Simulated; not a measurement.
Relaxation of GaEt2H (C₄H₁₁Ga) with RKS PBE-D4/def2-SVP.

```sh
$ dft run in.yaml --threads 2 --pin off --events-out ev --progress --plain --max-ram 32768MiB --backend cpu
```

```yaml
crystal:
  periodic: [false, false, false]
  atoms:
    - {symbol: Ga, position_ang: [-0.091610, -0.164230, -0.005660]}
    - {symbol: C, position_ang: [1.931330, -0.324330, 0.358640]}
    - {symbol: C, position_ang: [2.209790, -1.652530, 1.070870]}
    - {symbol: H, position_ang: [2.287850, 0.517720, 0.965280]}
    - {symbol: H, position_ang: [2.499570, -0.285570, -0.579870]}
    - {symbol: H, position_ang: [3.279730, -1.826720, 1.192360]}
    - {symbol: H, position_ang: [1.744520, -1.662990, 2.058680]}
    - {symbol: H, position_ang: [1.789470, -2.483920, 0.498770]}
    - {symbol: C, position_ang: [-1.256960, 1.487570, -0.408520]}
    - {symbol: C, position_ang: [-2.576540, 1.025130, -1.035920]}
    - {symbol: H, position_ang: [-0.736080, 2.181310, -1.080480]}
    - {symbol: H, position_ang: [-1.464170, 2.051550, 0.510360]}
    - {symbol: H, position_ang: [-3.267140, 1.857480, -1.176970]}
    - {symbol: H, position_ang: [-2.396500, 0.558240, -2.006510]}
    - {symbol: H, position_ang: [-3.060260, 0.282100, -0.396440]}
    - {symbol: H, position_ang: [-0.893000, -1.560810, 0.035400]}
basis:
  gaussian: {orbitals: def2-SVP}
hamiltonian: {xc: pbe, dispersion: d4}
scf: {lower_state_search: "off"}
output: {orbitals: {seedname: orbitals}}
relax: {f_tol: 0.02, max_steps: 100}
```

Hardware: 2 threads of AMD EPYC 7R13 on a shared host. Wall time 9.5 s.

Positions (Å) and forces (eV/Å) at steps 1, 2, 3, 4, 5, 6 of 6:

```xyz
16
step=1 energy=-56681.2059 eV
Ga   -0.092   -0.164   -0.006    0.326    0.540   -0.011
C     1.931   -0.324    0.359   -0.915   -0.328    0.142
C     2.210   -1.653    1.071   -0.257    0.573   -0.382
H     2.288    0.518    0.965    0.056    0.445    0.171
H     2.500   -0.286   -0.580    0.074    0.135   -0.506
H     3.280   -1.827    1.192    0.641   -0.173    0.147
H     1.745   -1.663    2.059   -0.188   -0.144    0.562
H     1.789   -2.484    0.499   -0.137   -0.521   -0.181
C    -1.257    1.488   -0.409    0.160   -0.975   -0.092
C    -2.577    1.025   -1.036    0.640    0.096    0.345
H    -0.736    2.181   -1.080    0.353    0.259   -0.203
H    -1.464    2.052    0.510    0.102    0.158    0.489
H    -3.267    1.857   -1.177   -0.482    0.462   -0.155
H    -2.397    0.558   -2.007   -0.057   -0.268   -0.543
H    -3.060    0.282   -0.396   -0.373   -0.368    0.221
H    -0.893   -1.561    0.035    0.058    0.107   -0.005
16
step=2 energy=-56681.3431 eV
Ga   -0.101   -0.184   -0.004   -0.024   -0.031    0.002
C     1.874   -0.337    0.369   -0.359   -0.070    0.095
C     2.249   -1.649    1.087   -0.110    0.291   -0.238
H     2.193    0.556    0.946    0.093    0.036    0.023
H     2.383   -0.256   -0.616    0.053    0.002   -0.052
H     3.344   -1.758    1.207    0.127   -0.025    0.035
H     1.799   -1.702    2.095   -0.032   -0.014    0.131
H     1.884   -2.535    0.532    0.000   -0.056   -0.037
C    -1.240    1.428   -0.416    0.108   -0.345   -0.084
C    -2.595    1.061   -1.054    0.326    0.060    0.222
H    -0.653    2.115   -1.059   -0.018    0.097   -0.026
H    -1.379    1.964    0.548   -0.023    0.052    0.049
H    -3.241    1.948   -1.197   -0.083    0.094   -0.035
H    -2.461    0.586   -2.043   -0.002   -0.041   -0.128
H    -3.156    0.337   -0.430   -0.046   -0.024    0.040
H    -0.900   -1.573    0.035   -0.011   -0.028    0.001
16
step=3 energy=-56681.3679 eV
Ga   -0.142   -0.254   -0.001   -0.028   -0.047    0.001
C     1.815   -0.328    0.368    0.001   -0.103    0.068
C     2.251   -1.621    1.083    0.064    0.077   -0.073
H     2.129    0.580    0.932   -0.019   -0.053   -0.031
H     2.311   -0.235   -0.627    0.006   -0.020    0.052
H     3.358   -1.684    1.202   -0.090   -0.009    0.004
H     1.810   -1.699    2.100    0.029    0.015   -0.046
H     1.926   -2.530    0.530    0.038    0.091    0.032
C    -1.203    1.383   -0.414   -0.095   -0.055   -0.063
C    -2.571    1.077   -1.052    0.042    0.099    0.067
H    -0.600    2.074   -1.045   -0.036   -0.044    0.036
H    -1.326    1.914    0.560   -0.022   -0.009   -0.051
H    -3.184    1.996   -1.197    0.036   -0.083   -0.001
H    -2.463    0.597   -2.049    0.001    0.035    0.045
H    -3.171    0.375   -0.430    0.058    0.076   -0.039
H    -0.939   -1.644    0.038    0.016    0.030   -0.001
16
step=4 energy=-56681.3753 eV
Ga   -0.167   -0.298    0.001   -0.047   -0.081    0.002
C     1.787   -0.342    0.372    0.125   -0.063    0.046
C     2.280   -1.612    1.088   -0.001    0.017   -0.019
H     2.080    0.577    0.928   -0.022   -0.028   -0.020
H     2.283   -0.239   -0.623   -0.017    0.001    0.030
H     3.388   -1.634    1.208   -0.095    0.018   -0.017
H     1.843   -1.705    2.106    0.028    0.006   -0.048
H     1.991   -2.534    0.537    0.027    0.071    0.031
C    -1.202    1.351   -0.415   -0.120    0.075   -0.046
C    -2.578    1.106   -1.058    0.019    0.008    0.020
H    -0.578    2.030   -1.038   -0.012   -0.032    0.023
H    -1.316    1.887    0.558    0.008   -0.016   -0.029
H    -3.156    2.047   -1.207    0.063   -0.072    0.018
H    -2.485    0.623   -2.055   -0.006    0.030    0.046
H    -3.207    0.428   -0.440    0.045    0.057   -0.037
H    -0.962   -1.685    0.039    0.006    0.010    0.000
16
step=5 energy=-56681.3796 eV
Ga   -0.197   -0.349    0.003   -0.005   -0.008   -0.001
C     1.761   -0.352    0.374    0.070   -0.050    0.029
C     2.300   -1.600    1.089   -0.003    0.019   -0.021
H     2.022    0.578    0.928   -0.015   -0.014   -0.004
H     2.252   -0.232   -0.621   -0.015    0.003    0.006
H     3.406   -1.579    1.208   -0.042    0.008   -0.006
H     1.868   -1.711    2.106    0.008    0.003   -0.012
H     2.048   -2.531    0.538    0.011    0.030    0.012
C    -1.197    1.323   -0.415   -0.080    0.035   -0.028
C    -2.577    1.129   -1.061    0.019    0.007    0.020
H    -0.548    1.981   -1.035   -0.005   -0.019    0.006
H    -1.295    1.863    0.556    0.010   -0.011   -0.005
H    -3.117    2.091   -1.212    0.028   -0.032    0.007
H    -2.502    0.643   -2.057   -0.001    0.008    0.010
H    -3.234    0.479   -0.443    0.020    0.023   -0.015
H    -0.991   -1.734    0.041    0.000   -0.001    0.001
16
step=6 energy=-56681.3804 eV
Ga   -0.208   -0.368    0.004    0.000   -0.001    0.002
C     1.750   -0.357    0.379    0.015   -0.011    0.011
C     2.309   -1.596    1.088   -0.004    0.008   -0.014
H     1.992    0.575    0.938   -0.001   -0.004   -0.003
H     2.238   -0.222   -0.615   -0.002    0.003    0.002
H     3.413   -1.553    1.211   -0.011    0.000    0.000
H     1.877   -1.721    2.103    0.001   -0.001   -0.002
H     2.079   -2.529    0.531    0.003    0.009    0.005
C    -1.196    1.312   -0.419   -0.017    0.006   -0.011
C    -2.578    1.139   -1.061    0.008    0.002    0.013
H    -0.536    1.954   -1.044   -0.003   -0.003    0.003
H    -1.280    1.857    0.551    0.004   -0.001   -0.002
H    -3.098    2.109   -1.217    0.005   -0.010    0.000
H    -2.513    0.645   -2.054   -0.002    0.000    0.002
H    -3.246    0.507   -0.438    0.005    0.007   -0.006
H    -1.001   -1.752    0.043   -0.003   -0.003    0.000
```
